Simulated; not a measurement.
Steps of a relaxation of `BNCS` with RKS PBE0-D4/def2-TZVP.

```sh
$ dft run in.yaml --threads 2 --pin off --events-out ev --progress --plain --max-ram 4352MiB
```

```yaml
crystal:
  periodic: [false, false, false]
  atoms:
    - {symbol: B, position_ang: [-1.439342, 0.950256, 0.076970]}
    - {symbol: N, position_ang: [-0.128732, 0.519542, 0.315133]}
    - {symbol: C, position_ang: [0.394391, -0.809542, 0.113788]}
    - {symbol: S, position_ang: [1.554207, -1.004181, -1.312319]}
    - {symbol: H, position_ang: [-2.257231, 0.138546, -0.316122]}
    - {symbol: H, position_ang: [-1.717718, 2.115793, 0.281659]}
    - {symbol: H, position_ang: [0.574368, 1.196532, 0.625986]}
    - {symbol: H, position_ang: [-0.447521, -1.490212, -0.115496]}
    - {symbol: H, position_ang: [0.904996, -1.191127, 1.021762]}
    - {symbol: H, position_ang: [2.645582, -0.476808, -0.688462]}
basis:
  gaussian: {orbitals: def2-TZVP}
hamiltonian: {xc: pbe0, dispersion: d4}
relax: {f_tol: 0.005, max_steps: 150}
```

Positions (Å) and forces (eV/Å) along the path, 10 of 10 steps:

```xyz
10
step=1 energy=-14130.9061 eV
B    -1.439    0.950    0.077    0.103   -0.087    0.016
N    -0.129    0.520    0.315    0.175    0.279    0.044
C     0.394   -0.810    0.114   -0.099   -0.291    0.062
S     1.554   -1.004   -1.312    0.106    0.303    0.655
H    -2.257    0.139   -0.316    0.310    0.304    0.146
H    -1.718    2.116    0.282    0.111   -0.449   -0.075
H     0.574    1.197    0.626   -0.456   -0.439   -0.211
H    -0.448   -1.490   -0.115    0.409    0.358    0.107
H     0.905   -1.191    1.022   -0.252    0.227   -0.491
H     2.646   -0.477   -0.688   -0.407   -0.205   -0.252
10
step=2 energy=-14130.9454 eV
B    -1.429    0.943    0.077    0.052   -0.035    0.010
N    -0.125    0.518    0.312   -0.001    0.093    0.025
C     0.388   -0.808    0.115    0.076   -0.069   -0.084
S     1.543   -0.991   -1.299    0.012    0.093    0.265
H    -2.236    0.140   -0.312    0.085    0.085    0.048
H    -1.705    2.093    0.280    0.025   -0.123   -0.028
H     0.572    1.187    0.614   -0.120   -0.122   -0.052
H    -0.447   -1.478   -0.113    0.123    0.104    0.032
H     0.895   -1.183    1.011   -0.087    0.055   -0.131
H     2.628   -0.473   -0.683   -0.165   -0.081   -0.085
10
step=3 energy=-14130.9502 eV
B    -1.426    0.939    0.080    0.009    0.000   -0.003
N    -0.124    0.520    0.310   -0.014    0.018   -0.002
C     0.390   -0.802    0.109    0.035   -0.035   -0.061
S     1.540   -0.987   -1.294   -0.022    0.024    0.051
H    -2.229    0.136   -0.299   -0.006   -0.008   -0.004
H    -1.704    2.084    0.275   -0.010    0.007    0.008
H     0.569    1.188    0.612    0.017    0.014   -0.004
H    -0.442   -1.466   -0.121   -0.025   -0.009    0.010
H     0.890   -1.179    1.003    0.000   -0.009    0.018
H     2.619   -0.485   -0.673    0.016   -0.002   -0.013
10
step=4 energy=-14130.9505 eV
B    -1.426    0.939    0.080    0.000   -0.003    0.014
N    -0.123    0.521    0.308   -0.015    0.021    0.000
C     0.389   -0.802    0.109    0.034   -0.011   -0.024
S     1.542   -0.985   -1.290   -0.014   -0.005   -0.006
H    -2.229    0.135   -0.298   -0.004   -0.005   -0.003
H    -1.707    2.083    0.280   -0.003    0.006   -0.004
H     0.571    1.190    0.605    0.008    0.003    0.000
H    -0.444   -1.465   -0.122   -0.007   -0.003   -0.002
H     0.886   -1.179    1.003   -0.005   -0.004    0.014
H     2.624   -0.488   -0.673    0.004    0.002    0.011
10
step=5 energy=-14130.9506 eV
B    -1.428    0.938    0.084    0.004    0.001   -0.009
N    -0.123    0.523    0.306   -0.009    0.015    0.005
C     0.390   -0.801    0.106    0.008   -0.007    0.001
S     1.544   -0.984   -1.290    0.003   -0.003   -0.011
H    -2.230    0.133   -0.295   -0.001   -0.002    0.008
H    -1.710    2.083    0.282   -0.001   -0.001    0.002
H     0.572    1.193    0.600    0.001   -0.004   -0.002
H    -0.444   -1.464   -0.125    0.001    0.003   -0.002
H     0.885   -1.179    1.003   -0.005    0.000    0.002
H     2.628   -0.494   -0.668   -0.001    0.000    0.005
10
step=6 energy=-14130.9507 eV
B    -1.429    0.938    0.086   -0.002   -0.003    0.002
N    -0.123    0.525    0.302    0.004    0.001   -0.003
C     0.391   -0.799    0.103   -0.023    0.001    0.022
S     1.547   -0.982   -1.290    0.018    0.002   -0.005
H    -2.232    0.130   -0.285    0.003    0.002    0.003
H    -1.713    2.082    0.285    0.002   -0.003   -0.002
H     0.573    1.196    0.592   -0.003   -0.006   -0.004
H    -0.443   -1.461   -0.131    0.005    0.005   -0.002
H     0.881   -1.179    1.001    0.001    0.003   -0.010
H     2.632   -0.503   -0.660   -0.004   -0.002   -0.003
10
step=7 energy=-14130.9507 eV
B    -1.431    0.937    0.089   -0.002   -0.001   -0.003
N    -0.123    0.527    0.299    0.006   -0.008   -0.005
C     0.391   -0.798    0.100   -0.022    0.008    0.022
S     1.552   -0.980   -1.289    0.011    0.002   -0.001
H    -2.234    0.128   -0.277    0.001    0.001    0.003
H    -1.715    2.082    0.286    0.002   -0.001    0.001
H     0.574    1.198    0.585   -0.001   -0.002   -0.003
H    -0.444   -1.458   -0.136    0.004    0.002   -0.004
H     0.878   -1.178    1.000    0.005    0.000   -0.008
H     2.636   -0.509   -0.654   -0.004   -0.002   -0.002
10
step=8 energy=-14130.9508 eV
B    -1.433    0.937    0.092   -0.001    0.000    0.001
N    -0.123    0.529    0.294    0.002   -0.010   -0.005
C     0.390   -0.797    0.096   -0.007    0.009    0.006
S     1.558   -0.978   -1.288    0.004    0.002    0.005
H    -2.238    0.125   -0.264    0.000    0.001    0.000
H    -1.717    2.081    0.289    0.001    0.001    0.000
H     0.576    1.201    0.573   -0.001    0.002   -0.001
H    -0.444   -1.456   -0.144    0.001   -0.002   -0.002
H     0.874   -1.179    0.997    0.003   -0.003   -0.002
H     2.641   -0.516   -0.643   -0.003   -0.001   -0.003
10
step=9 energy=-14130.9508 eV
B    -1.433    0.937    0.093    0.000    0.001    0.000
N    -0.123    0.528    0.293   -0.001   -0.006   -0.002
C     0.389   -0.797    0.096    0.001    0.005    0.001
S     1.559   -0.977   -1.287    0.001    0.001    0.002
H    -2.239    0.125   -0.261    0.000    0.001    0.000
H    -1.717    2.082    0.289    0.000    0.001    0.001
H     0.576    1.201    0.571   -0.001    0.002    0.000
H    -0.444   -1.456   -0.146    0.000   -0.001    0.000
H     0.873   -1.179    0.997    0.001   -0.002    0.001
H     2.642   -0.516   -0.641   -0.002   -0.001   -0.001
10
step=10 energy=-14130.9508 eV
B    -1.433    0.937    0.093    0.000    0.001    0.001
N    -0.123    0.528    0.293    0.000   -0.002   -0.001
C     0.389   -0.797    0.096    0.002    0.001   -0.002
S     1.560   -0.977   -1.287    0.000    0.000    0.000
H    -2.240    0.125   -0.261    0.000    0.000    0.000
H    -1.717    2.082    0.289    0.000    0.000   -0.001
H     0.576    1.201    0.569   -0.001    0.001    0.001
H    -0.444   -1.456   -0.146    0.000   -0.001    0.000
H     0.873   -1.179    0.997   -0.001    0.000    0.001
H     2.642   -0.516   -0.641   -0.001    0.000    0.000
```

Hardware: 2 threads of an Intel Xeon Platinum 8375C on a shared host. Wall time 46 s, peak host memory 0.39 GiB.
